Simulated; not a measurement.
Gas-phase electronic energies from the program, PBE0-D4/def2-TZVP geometries. CBS: MP2 limit from def2 TZ/QZ plus the TZ coupled-cluster correction, frozen cores. This one scheme is used for every species. Functionals use def2-TZVPP. B3LYP here is the variant with VWN-RPA as its local correlation; programs differ in this. One conformer a species, not always the lowest.

Consider the cleavage of the B–B bond: `BBCOC` + NH₃ → `BN` + `BCOC`.

```tsv
level	ΔE (kJ/mol)
B3LYP-D4	-153.5
ωB97X-V	-150.8
CCSD(T)/def2-TZVPP	-154.4
MP2/def2-QZVPP	-158.7
```

Q: What does CCSD(T)/CBS give? (An estimate is asked.)

A: Computed: -151.8 kJ/mol. The listed levels differ from it by -1.7, 1.0, -2.6, -6.9 kJ/mol.

Largest T1 diagnostic among the species: 0.012.

CCSD(T)/CBS has its own doubt, a few kJ/mol and more with outer-core shells, so smaller differences from it don't rank the levels.

Wall times of runs on species here: CCSD(T)/def2-TZVPP single point (4 runs), 1.6 s to 2.9 min each. They ran on 2 to 4 threads of AMD EPYC 7R13 or Arm Neoverse V1 (where recorded). Some shared hosts; development build.
